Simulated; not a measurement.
The platinum ion Pt2+, configuration [Xe] 4f14 5d8. All-electron calculation, Dirac Kohn-Sham, PBE, spin-unpolarised, spherical densities, finite nucleus; open shells fill j = l - 1/2 first; Fermi nuclear charge, rms radius 5.427 fm. Program: a radial shooting solver on a logarithmic mesh with Libxc functionals.

Normalised radial functions P(r) = r R(r) (large component), r in bohr:

```
   r/bohr * 5p1/2, o 5d3/2, + 6s1/2 (the largest magnitude, 1.15, reaches the edge; | marks zero, & curves that meet)
 0.001018                             &+
 0.001606                             &+
 0.002554                             o&
  0.00403                             o*+
 0.006358                             o &
  0.01003                             o +*
  0.01583                             o+   *
  0.02517                            +|o     *
  0.03971                          +  | o    *
  0.06266                           + | *  o
  0.09886                     *       | +    o
    0.156                     *       |   &
   0.2461                        o +  |       *
   0.3914                    o    +   |           *
   0.6175               *             |  o   +
   0.9743  *                          |    +             o
    1.537                * +          |                  o
    2.425            +              * |         o
    3.857                     +       * o
    6.086                            +&
    9.601                             &
```

5p1/2: eigenvalue -87.571 eV, 3 radial nodes at r = 0.0681, 0.202, 0.498 bohr, <r> = 1.03 bohr, 90 % of the charge inside 1.50 bohr. 5d3/2: eigenvalue -26.671 eV, 2 radial nodes at r = 0.194, 0.565 bohr, <r> = 1.53 bohr, 90 % of the charge inside 2.35 bohr. 6s1/2 (empty): eigenvalue -22.077 eV, 5 radial nodes at r = 0.0202, 0.0810, 0.209, 0.475, 1.13 bohr, <r> = 2.50 bohr, 90 % of the charge inside 3.61 bohr.

The calculation behind this took 0.19 s on one thread (processor not recorded).
